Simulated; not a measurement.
Reactions of `[SiH3][GeH2][SiH3]`.

Isolated molecules relaxed with PBE0-D4/def2-TZVP; ΔE leaves out vibrations. CCSD(T)/CBS adds triple-zeta CCSD(T) − MP2 to the extrapolated MP2 energy (def2 sets, frozen cores). This one scheme is used for every species. Functionals use def2-TZVPP. For Ga, Ge outer-core shells are correlated without core-valence functions, which leaves a few kJ/mol of doubt a bond. Scalar relativity is left out up to krypton. Each species was taken in one conformer, which may not be the lowest.

```json
{"reaction": "`[SiH3][GeH2][SiH3]` + `CC(=N)Cl` → `C/C(Cl)=N\\[SiH3]` + `[SiH3][GeH3]`", "CCSD(T)/CBS(def2) (kcal/mol)": "-1.7"}
{"reaction": "`[SiH3][GeH2][SiH3]` + PH₃ → `[SiH3]P` + `[SiH3][GeH3]`", "CCSD(T)/CBS(def2) (kcal/mol)": "?"}
{"reaction": "`[SiH3][GeH2][SiH3]` + `C#[C][GaH2]` → `C#[C][GeH2][SiH3]` + `[SiH3][GaH2]`", "CCSD(T)/CBS(def2) (kcal/mol)": "?"}
{"reaction": "`[SiH3][GeH2][SiH3]` + HCl → `[SiH3][GeH2][Cl]` + SiH₄", "CCSD(T)/CBS(def2) (kcal/mol)": "-11.0"}
{"reaction": "`[SiH3][GeH2][SiH3]` + `O[SiH3]` → `[SiH3][O][GeH2][SiH3]` + SiH₄", "CCSD(T)/CBS(def2) (kcal/mol)": "?"}
{"reaction": "`[SiH3][GeH2][SiH3]` + `[OH][Al]([OH])[OH]` → `[OH][Al]([OH])[O][SiH3]` + `[SiH3][GeH3]`", "CCSD(T)/CBS(def2) (kcal/mol)": "-20.0"}
{"reaction": "`[SiH3][GeH2][SiH3]` + `CB(N)O` → `CB(N)O[SiH3]` + `[SiH3][GeH3]`", "CCSD(T)/CBS(def2) (kcal/mol)": "-15.9"}
{"reaction": "`[SiH3][GeH2][SiH3]` + `C=CCS` → `C=CCS[SiH3]` + `[SiH3][GeH3]`", "CCSD(T)/CBS(def2) (kcal/mol)": "-9.1"}
{"reaction": "`[SiH3][GeH2][SiH3]` + H₂O → `[OH][GeH2][SiH3]` + SiH₄", "CCSD(T)/CBS(def2) (kcal/mol)": "3.0"}
{"reaction": "`[SiH3][GeH2][SiH3]` + `[OH][GeH2][OH]` → `[OH][GeH2][O][SiH3]` + `[SiH3][GeH3]`", "CCSD(T)/CBS(def2) (kcal/mol)": "-19.4"}
```

Task: Fill in the missing values. (Best estimate.)

Result: Computed: `[SiH3][GeH2][SiH3]` + PH₃ → `[SiH3]P` + `[SiH3][GeH3]`: +0.9 kcal/mol; `[SiH3][GeH2][SiH3]` + `C#[C][GaH2]` → `C#[C][GeH2][SiH3]` + `[SiH3][GaH2]`: +8.2 kcal/mol; `[SiH3][GeH2][SiH3]` + `O[SiH3]` → `[SiH3][O][GeH2][SiH3]` + SiH₄: -2.3 kcal/mol.

Largest T1 diagnostic: 0.014, for `C#[C][GaH2]`.

Wall times of runs on species here (2 to 13 atoms): PBE0-D4/def2-TZVPP single point (24 runs), 0.2 to 6.5 s each on 2 to 4 threads; PBE0-D4/def2-TZVP relaxation (24 runs), 0.65 to 94 s each on 2 to 4 threads, plus one NVIDIA H100 GPU for one of the runs; CCSD(T)/def2-TZVPP single point (24 runs), 0.25 s to 3.5 min each on 2 to 4 threads, plus one NVIDIA H100 GPU for 2 of the runs; PBE0-D4/def2-TZVP vibrational analysis (20 runs), 0.8 s to 3.4 min each on 2 to 4 threads. They ran on various AMD EPYC, Arm Neoverse and Intel Xeon processors (where recorded). Some hosts and some GPUs were shared, so the times are rough. The program was a development build.
